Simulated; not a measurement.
The numbers below are computed, except where a source is named.
All-electron atom: Ba2+ in [Xe].

Code: a radial shooting solver on a logarithmic mesh with Libxc functionals. Model: scalar-relativistic Kohn-Sham, LB94 model potential, spin-polarised, spherical densities, finite nucleus; Fermi nuclear charge, rms radius 4.8378 fm.

Energy parts (eV):
kinetic: 234375.02
electron-nucleus: -535837.82
Hartree: 85479.39
(The LB94 potential has no energy functional, so no total or exchange-correlation energy is given.)

Orbitals (lengths in bohr, moments of r in powers of bohr; r(90%) holds 90 % of the orbital's charge):
orbital  occ.  eigenvalue (eV)      <r>  r(90%)      <r^2>   <1/r>
1s          2        -37437.69  0.02554  0.0460  0.0008857   60.75
2s          2        -5948.125   0.1095   0.169    0.01415   13.98
2p          6        -5341.426  0.09594   0.156    0.01123   13.31
3s          2        -1278.521   0.2916   0.427    0.09706   5.038
3p          6        -1083.334   0.2894   0.433    0.09696   4.788
3d         10        -798.7690   0.2658   0.416    0.08330   4.547
4s          2        -264.9580   0.6744   0.970     0.5131   2.081
4p          6        -202.3378   0.7159    1.04     0.5824   1.917
4d         10        -111.2564   0.7972    1.20     0.7370   1.659
5s          2         -52.3229    1.614    2.33      2.936  0.8243
5p          6         -36.8913    1.888    2.76      4.038  0.6937
5d          0         -18.8170    2.735    4.07      8.525  0.4626
4f          0         -18.2462    1.316    2.35      2.336   1.044
6s          0         -18.0259    3.675    5.18      15.03  0.3519
6p          0         -14.0197    4.304    6.10      20.71  0.3033

The highest occupied level is 5p at -36.891 eV. Summed over all electrons, <r^2> = 43.69 bohr^2, which gives a Langevin (diamagnetic) susceptibility term of -34.6 x 10^-6 cm^3/mol. The electron density at the nucleus is 3.344e+05 e/bohr^3 (large components only).

Timing: the calculation behind this took 9 s of wall time on one thread (processor not recorded).
